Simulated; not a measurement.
The numbers below are computed, except where a source is named.
Hg III, 78 electrons, occupied as [Xe] 4f14 5d10. Level of theory: scalar-relativistic Kohn-Sham, AM05, spin-unpolarised, spherical densities, point nucleus (a radial shooting solver on a logarithmic mesh with Libxc functionals).

Unscreened Slater integrals over Kohn-Sham orbitals (eV). Empty in this configuration: 6s.

| integral | value |
|---|---|
| F0(5d,5d) | 17.110 |
| F2(5d,5d) | 8.8406 |
| F4(5d,5d) | 5.8471 |
| F0(5d,5p) | 19.544 |
| F2(5d,5p) | 9.6324 |
| G1(5d,5p) | 11.586 |
| G3(5d,5p) | 7.1664 |
| F0(5d,4f) | 22.259 |
| F2(5d,4f) | 5.1284 |
| F4(5d,4f) | 2.3711 |
| G1(5d,4f) | 1.5929 |
| G3(5d,4f) | 1.5329 |
| G5(5d,4f) | 1.2358 |
| F0(5d,5s) | 20.343 |
| G2(5d,5s) | 7.5554 |
| F0(5d,6s) | 12.190 |
| G2(5d,6s) | 2.9199 |
| F0(5p,5p) | 23.559 |
| F2(5p,5p) | 12.680 |
| F0(5p,4f) | 29.099 |
| F2(5p,4f) | 8.9783 |
| G2(5p,4f) | 3.2989 |
| G4(5p,4f) | 2.8247 |
| F0(5p,5s) | 25.113 |
| G1(5p,5s) | 16.704 |
| F0(5p,6s) | 12.831 |
| G1(5p,6s) | 0.98508 |
| F0(4f,4f) | 51.528 |
| F2(4f,4f) | 25.703 |
| F4(4f,4f) | 16.392 |
| F6(4f,4f) | 11.872 |
| F0(4f,5s) | 32.647 |
| G3(4f,5s) | 4.3500 |
| F0(4f,6s) | 13.619 |
| G3(4f,6s) | 0.37810 |
| F0(5s,5s) | 27.123 |
| F0(5s,6s) | 13.027 |
| G0(5s,6s) | 0.54560 |
| F0(6s,6s) | 10.386 |

Timing: the run behind this took 0.25 s (wall time) on one thread of Intel Xeon Platinum 8259CL. The host was shared with other jobs.
